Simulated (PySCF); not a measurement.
Isomers of C8H13FO, mass 144.095 u with the commonest isotopes. Method: PBE0/pcSseg-1 in PySCF (dipole) on a GFN2-xTB geometry, gas phase. One conformer each, none proved a minimum here; rigid rotors.

**Question.** Order these by rotational constant B, smallest first.
A. `[CH3:1][O:2][C@@:3]1([F:4])[CH2:5][CH:6]=[CH:7][CH2:8][CH2:9][CH2:10]1` with C1–O2–C3–F4 -64°, O2–C3–C5–C6 48°, C3–C5–C6–C7 62°, C6–C7–C8–C9 -62°, C7–C8–C9–C10 79°
B. `[CH2:1]=[CH:2][C@:3]([CH3:4])([C:5](=[O:6])[F:7])[CH:8]([CH3:9])[CH3:10]` with C1–C2–C3–C4 3°, C2–C3–C5–O6 112°, C2–C3–C8–C9 -65°
C. `[CH2:1]=[CH:2][C@@H:3]([CH3:4])[C:5]([CH3:6])([CH3:7])[C:8](=[O:9])[F:10]` with C1–C2–C3–C4 131°, C2–C3–C5–C6 -57°, C3–C5–C8–O9 125°

**Answer.** C (952.0 MHz), A (1157 MHz), B (1301 MHz).

**Question.** Order these by out-of-plane moment Σ m c² = (Ia + Ib − Ic)/2, smallest first.
A. `[CH2:1]=[CH:2][C@:3]([CH3:4])([C:5](=[O:6])[F:7])[CH:8]([CH3:9])[CH3:10]` with C1–C2–C3–C4 3°, C2–C3–C5–O6 112°, C2–C3–C8–C9 -65°
B. `[CH2:1]=[CH:2][C@@H:3]([CH3:4])[C:5]([CH3:6])([CH3:7])[C:8](=[O:9])[F:10]` with C1–C2–C3–C4 131°, C2–C3–C5–C6 -57°, C3–C5–C8–O9 125°
C. `[CH3:1][O:2][C@@:3]1([F:4])[CH2:5][CH:6]=[CH:7][CH2:8][CH2:9][CH2:10]1` with C1–O2–C3–F4 -64°, O2–C3–C5–C6 48°, C3–C5–C6–C7 62°, C6–C7–C8–C9 -62°, C7–C8–C9–C10 79°

**Answer.** C (89.42 u·Å²), A (107.68 u·Å²), B (118.50 u·Å²).

**Question.** Order these by radius of gyration √(Σ m r²/M), smallest first.
A. `[CH3:1][O:2][C@@:3]1([F:4])[CH2:5][CH:6]=[CH:7][CH2:8][CH2:9][CH2:10]1` with C1–O2–C3–F4 -64°, O2–C3–C5–C6 48°, C3–C5–C6–C7 62°, C6–C7–C8–C9 -62°, C7–C8–C9–C10 79°
B. `[CH2:1]=[CH:2][C@@H:3]([CH3:4])[C:5]([CH3:6])([CH3:7])[C:8](=[O:9])[F:10]` with C1–C2–C3–C4 131°, C2–C3–C5–C6 -57°, C3–C5–C8–O9 125°
C. `[CH2:1]=[CH:2][C@:3]([CH3:4])([C:5](=[O:6])[F:7])[CH:8]([CH3:9])[CH3:10]` with C1–C2–C3–C4 3°, C2–C3–C5–O6 112°, C2–C3–C8–C9 -65°

**Answer.** A (2.046 Å), C (2.095 Å), B (2.154 Å).

| SMILES | point group | Ia (u·Å²) | Ib (u·Å²) | Ic (u·Å²) | κ | μa (D) | μb (D) | μc (D) |
| --- | --- | --- | --- | --- | --- | --- | --- | --- |
| CO[C@@]1(F)CC=CCCC1 | C1 | 255.94 | 436.80 | 513.90 | -0.65 | 1.02 | 1.15 | 0.16 |
| C=C[C@](C)(C(=O)F)C(C)C | C1 | 351.48 | 388.56 | 524.68 | 0.42 | 3.05 | 0.90 | 0.10 |
| C=C[C@@H](C)C(C)(C)C(=O)F | C1 | 255.92 | 530.87 | 549.79 | -0.94 | 2.95 | 0.79 | 0.36 |

Cost: 3 timed runs behind this (PBE0/pcSseg-1 NMR shielding; inputs of 23 atoms) took 76 s to 2.9 min of wall time each, on one thread of various Intel Xeon processors. The hosts were shared, so the times are rough.
